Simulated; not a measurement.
The gradient vanishes at this geometry of SbF2Cl.

```xyz
4

Sb     0.0294     0.0508     0.0000
F      2.0046     0.2191     0.0000
F     -0.8125     1.8456     0.0000
Cl    -1.2214    -2.1155     0.0000
```
Charge 0, spin multiplicity 1.

Question: Minimum or saddle, according to PBE/def2-TZVP with def2 ECPs, restricted?

Answer: Saddle of order 2, 216i, 50i cm⁻¹. Vibrational wavenumbers (cm⁻¹): 216i, 50i, 74, 292, 522, 527. The lowest imaginary mode moves mainly F2, F3, Cl4, Sb1. Stepping along it and relaxing lowers the energy by 37.3 kcal/mol: the bonds are kept, in a shape that is pyramidal, angles summing to 289° (that point against this one: Cl–Sb 2.35 against 2.50 Å; F–Sb 1.92 against 1.98 Å; sorted bond angles differing by up to 28°), and the point group is then Cs (minimum).
